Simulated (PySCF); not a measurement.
# Telling isomers of C₅H₁₀Si₂ apart by NMR

PySCF 2.14 calculation with PBE0/pcSseg-1 with gauge-including orbitals and structure optimised with GFN2-xTB; rapidly exchanging positions averaged, no solvent model, a single conformation, no relativistic terms.

Scale: TMS for $^{1}$H (31.72 ppm), $^{13}$C (186.93 ppm) (reference shieldings calculated alike). Where no couplings were computed, multiplicities follow the n + 1 count of equivalent neighbours, and m marks all less simple cases (inequivalent or close neighbours, rings, F or P nearby). Shifts are as computed. Against solution values, carbons near 30 ppm lie about +3 ppm off and those near 130 ppm about +5 ppm. Of 1309 compounds with measured shifts, 239 miss one by over three times the rms of a fit or turn the order of signals round; such compounds aren't used in these exercises.

(1) Tabulate the signals of `C=C1C=CC[Si@H]1[SiH3]`, `CC#CC1[SiH2]C[SiH2]1` and their relative energies.

(2) What is the quickest way to tell C=C1C=CC[Si@H]1[SiH3] from CC#CC1[SiH2]C[SiH2]1?

Answers

(1) 
```tsv
SMILES	carbon types	δC	δH	E rel. (kcal/mol)
C=C1C=CC[Si@H]1[SiH3]	1×C 2×CH 2×CH2	157.1, 147.4, 146.6, 130.4, 20.4	6.58 (d, 1H), 6.41 (m, 1H), 6.19 (br s, 1H), 5.68 (br s, 1H), 4.74 (m, 1H), 3.44 (d, 3H), 2.12 (m, 1H), 1.88 (m, 1H)	0.0
CC#CC1[SiH2]C[SiH2]1	2×C 1×CH 1×CH2 1×CH3	84.7, 80.6, 6.6, 5.4, -7.8	5.05 (m, 2H), 4.85 (m, 2H), 2.28 (m, 1H), 1.97 (s, 3H), 0.58 (m, 1H), 0.54 (m, 1H)	17.1
```

Energies are electronic energies at PBE0/pcSseg-1 on these geometries, without zero-point or thermal terms, each for the one conformer computed, which needn't be the lowest.

(2) Both give the same number of carbon signals, but DEPT or the intensities differ. The first has a fully substituted alkene carbon (C) at 157.1 ppm, the second an alkyne carbon (C) at 84.7 ppm. In the proton spectra the most deshielded non-exchanging signals are 6.58 (d, 1H) and 5.05 (m, 2H).

Timing: of two timed runs behind this (PBE0/pcSseg-1 NMR shielding; inputs of 17 atoms), the shorter took 26 s of wall time and the longer 39 s, on one thread of Arm Neoverse V2 (where recorded). Some hosts were shared with other jobs, which can slow a run.
